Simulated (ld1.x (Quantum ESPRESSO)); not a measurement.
## Scattering properties, PAW potential for Mg

- Element: magnesium (Mg)
- Generator: ld1.x (Quantum ESPRESSO) 7.5
- Type: PAW
- Functional: PBE
- Relativity: scalar-relativistic
- Frozen core: [He]
- Valence charge: 10
- Reference configuration: 2s2 2p6 3s2 3p0
- Partial waves: 2s (bound): rcut 0.95, rcutus 1.15 bohr; 3s (bound): rcut 0.95, rcutus 1.15 bohr; 2p (bound): rcut 1.05, rcutus 1.15 bohr; 3p (bound, empty): rcut 1.05, rcutus 1.15 bohr; 3d channel at 0.45 Ry: rcut 1.05, rcutus 1.20 bohr; 3d channel at 1.4 Ry: rcut 1.05, rcutus 1.20 bohr
- Local potential: all-electron potential smoothed inside 0.90 bohr (lloc = -1)
- Core correction: a·sin(br)/r model core, default radius (ld1.x builds one for every PAW set, though the input has nlcc=.false.)
- Augmentation charge: BESSEL, radius 0.95 bohr

The phase is arctan(r·u′/u) with u = r·R(r), unwrapped; energies in Ry, scanned from -8 to 5 Ry. A pole is an energy at which the radial function vanishes at the test radius. The pseudo phase is shifted by a multiple of π to meet the all-electron one at the reference energy, and phase errors are pseudo minus all-electron; the curves can meet again beyond the range given. Levels narrower than the energy grid can be missing from the lists of poles.

Question: For each channel, where are the poles, and over which energies does the pseudopotential scatter like the atom?

Answer:

```
channel  radius (bohr)  reference energy (Ry)  poles, all-electron  poles, pseudo  unbroken range about the reference energy with phases within 0.05 rad  phase error 1 Ry above the reference energy (rad)
      s           1.29                  -0.35                -4.91          -4.91                                                        the whole range                                             +0.000
      p           1.29                  -0.10                -2.49          -2.49                                                        the whole range                                             -0.000
      d           1.29                   0.45                 none           none                                                        the whole range                                             +0.000
```

The ghost test of this file was not conclusive. Its overlap operator is not positive definite in a basis up to 400 Ry (lowest eigenvalue s -0.02), so the file is unfit for use: the generalised eigenproblem breaks down once the basis is large enough, and its test numbers describe a broken file.

Phases in the d channel:

```csv
E (Ry),all-electron,pseudo
-8.00,1.323,1.323
-7.52,1.317,1.317
-7.04,1.310,1.310
-6.56,1.303,1.303
-6.08,1.295,1.295
-5.60,1.287,1.287
-5.12,1.278,1.278
-4.64,1.268,1.268
-4.16,1.257,1.257
-3.68,1.245,1.245
-3.20,1.231,1.231
-2.72,1.216,1.216
-2.24,1.199,1.199
-1.76,1.179,1.179
-1.28,1.157,1.157
-0.80,1.130,1.130
-0.32,1.099,1.099
0.16,1.062,1.062
0.64,1.017,1.017
1.12,0.960,0.960
1.60,0.889,0.889
2.08,0.795,0.795
2.56,0.672,0.672
3.04,0.505,0.505
3.52,0.283,0.282
4.00,0.005,0.004
4.48,-0.298,-0.300
4.96,-0.580,-0.581
```

The run behind this took 1.2 s of wall time on one thread (processor not recorded).
